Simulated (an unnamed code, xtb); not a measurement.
**Ranking isomers of C6H6FNSi**

3 gas-phase structures of C6H6FNSi, from a drawn sample of its isomers (lower ones may exist). Each was relaxed with GFN2-xTB; where two conformers were screened, the lower at r2SCAN-D4/def2-SVP//GFN2-xTB is listed:

A. `N#C[C@H](F)C1=C[SiH2]C=C1`, a singlet
B. `N#CC1=CC[SiH2]/C1=C\F`, a singlet
C. `N#C/C=C1/C[SiH2]/C1=C/F`, a singlet

Task: Make a reasoned guess at their ranking by r2SCAN-D4/def2-SVP//GFN2-xTB single-point energy.

Result: Calculated order at r2SCAN-D4/def2-SVP//GFN2-xTB: B (0.0), A (16.4), C (21.6) kcal/mol.

Energies above the lowest of each column, in kcal/mol; the last columns are at r2SCAN-D4/def2-SVP geometries and were run for some of them only (a dash: not run or not comparable):

```csv
structure,GFN2-xTB,HF/STO-3G,r2SCAN-D4/def2-SVP//GFN2-xTB,r2SCAN-D4/def2-SVP,CCSD(T)/def2-SVP + ΔMP2/def2-TZVPP
B,0.0,0.0,0.0,0.0,0.0
A,16.1,17.7,16.4,15.3,10.5
C,18.4,28.6,21.6,–,–
```

Every level run on B puts it lowest or level with the lowest. Some further structures that were screened fall inside this span and aren't listed. Flexible structures stand in one conformer each, not always the lowest. Frequencies (GFN2-xTB) were run for A, B alone. ΔMP2 is the change of the MP2 energy from the smaller to the larger basis.

Programs: unnamed code, xtb 6.7.1.

Wall times with 15 atoms in the input: unnamed code (12 runs), 0.28 to 65 s each. They ran on 4 threads of Arm Neoverse V1. The hosts were shared with other jobs. The unnamed code was a development build.
